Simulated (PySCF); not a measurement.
# Ionisation energy of U⁶²⁺ by level of theory

U⁶²⁺ [Ar] 3d10 4s2 → U⁶³⁺ [Ar] 3d10 4s1 [4s1/2^1, M_J = 1/2], as a difference of total energies. All numbers are calculated (PySCF 2.14, the two-component X2C-1e Hamiltonian, in an uncontracted even-tempered set (16 s from 11 bohr⁻², ratio 2.8; 13 p from 15 bohr⁻², ratio 2.8; 8 d from 26 bohr⁻², ratio 2.8; 4 f from 58 bohr⁻², ratio 3)). Correlated levels: [Ne] frozen; the 72 highest virtual spinors dropped. "Screened" scales the spin-orbit matrix elements by Boettger's factors to mimic the two-electron term; Breit and QED terms are absent.

```csv
method,ionisation energy (eV)
GHF (spin-free),4484.0
GMP2 (spin-free),4486.7
GHF (screened spin-orbit),4482.7
GMP2 (screened spin-orbit),4485.7
```

Problem. How much does correlation contribute at GMP2 (screened spin-orbit)?

Solution. 4485.7 − (4482.7) = 3.0 eV, measured against GHF (screened spin-orbit).

Breit and QED terms and the two-electron picture change are absent.

For comparison: 4513 ± 15 eV (theoretical estimate listed by NIST; NIST Atomic Spectra Database, ionization energies).
